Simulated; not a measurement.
Geometry optimisation, UKS PBE0-D4/STO-3G.

Input file:

```yaml
crystal:
  periodic: [false, false, false]
  atoms:
    - { symbol: C, position_ang: [-1.13002, -0.17274, -1.6871] }
    - { symbol: Al, position_ang: [0.00031, -0.22756, -0.02639] }
    - { symbol: O, position_ang: [0.65715, -1.62924, 0.56831] }
    - { symbol: Al, position_ang: [0.92852, 1.37392, 1.69205] }
    - { symbol: H, position_ang: [-1.97829, -0.86549, -1.61646] }
    - { symbol: H, position_ang: [-1.54511, 0.81316, -1.91633] }
    - { symbol: H, position_ang: [-0.56015, -0.48747, -2.5711] }
    - { symbol: H, position_ang: [0.98559, -2.4721, 0.8535] }
    - { symbol: H, position_ang: [1.69977, 0.71823, 2.91129] }
    - { symbol: H, position_ang: [0.94221, 2.94927, 1.79225] }
magnetization:
  spin_polarized: true
basis:
  gaussian: { orbitals: STO-3G }
hamiltonian:
  xc: pbe0
  dispersion: d4
relax:
  f_tol: 0.02
  max_steps: 40
```

Launched with:

```bash
$ dft run input.yaml --threads 1 --pin off --max-ram 2048MiB --backend cpu --events-out ev --progress --plain --runs-dir out
```

Where does it end, and by what steps?

It converged. The force dipped under the threshold on the way, but the program's further checks kept it going. Limits of this set-up: minimal basis. After 26 steps the energy has fallen by 1.625 eV; H9 moved furthest, 1.72 Å.

```
step  energy less start (eV)  largest force component (eV/Å)  accepted
   0                  0.0000                           3.550       yes
   1                 -0.4813                           2.628       yes
   2                 -0.6703                           1.228       yes
   3                 -0.7318                           0.478       yes
   4                 -0.8813                           1.058       yes
   5                 -1.0333                           4.579       yes
   6                 -1.3824                           1.774       yes
   7                 -1.5089                           0.816       yes
   8                 -1.5609                           0.133       yes
   9                 -1.5539                           0.396        no
  10                 -1.5644                           0.054       yes
  11                 -1.5680                           0.024       yes
  12                 -1.5703                           0.047       yes
  13                 -1.5729                           0.367       yes
  14                 -1.5797                           0.210       yes
  15                 -1.5913                           0.260       yes
  16                 -1.5994                           0.324       yes
  17                 -1.6053                           0.321       yes
  18                 -1.6178                           0.023       yes
  19                 -1.6192                           0.260       yes
  20                 -1.6229                           0.100       yes
  21                 -1.6228                           0.095        no
  22                 -1.6240                           0.016       yes
  23                 -1.6247                           0.025       yes
  24                 -1.6250                           0.036       yes
  25                 -1.6251                           0.021       yes
  26                 -1.6252                           0.004       yes
```

```xyz
10
Properties=species:S:1:pos:R:3
C -1.073 -0.250 -1.232
Al 0.272 -0.293 0.144
O 1.092 -1.781 0.279
Al 0.893 1.419 1.607
H -1.815 -1.048 -1.107
H -1.630 0.692 -1.261
H -0.641 -0.388 -2.230
H 0.697 -2.397 -0.424
H 0.240 1.619 2.951
H 1.965 2.426 1.273
```

Whether the end is a true minimum wasn't checked by a vibrational analysis.

Time of the run: 61 s on 1 CPU thread of a shared host.
